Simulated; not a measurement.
Q: Species: Ra I. Configuration: [Rn] 7s2. All-electron calculation, scalar-relativistic Kohn-Sham, LDA (Slater exchange, Perdew-Zunger correlation), spin-polarised, spherical densities, finite nucleus; Fermi nuclear charge, rms radius 5.7211 fm. Program: a radial shooting solver on a logarithmic mesh with Libxc functionals. Some entries of the table are withheld. Estimate them.

orbital  occ.  eigenvalue (hartree)  <1/r> (bohr^-1)
1s          2             -3823.461              (1)
2s          2             -702.8076            26.70
2p          6             -592.7717            22.82
3s          2             -174.3320            9.874
3p          6             -143.4042            8.770
3d         10             -114.5858            8.179
4s          2             -42.73515            4.292
4p          6             -32.60778            3.814
4d         10             -21.76012            3.443
4f         14             -10.02702            3.087
5s          2              -8.90323            1.895
5p          6              -5.86627            1.636
5d         10              -2.54564              (2)
6s          2              -1.29130           0.7811
6p          6              -0.61416           0.6129
7s          2              -0.12578              (3)

A: 
(1) 1s <1/r> (bohr^-1): 113.4
(2) 5d <1/r> (bohr^-1): 1.323
(3) 7s <1/r> (bohr^-1): 0.2667

Timing: the run behind this took 0.26 s of wall time on one thread (processor not recorded).
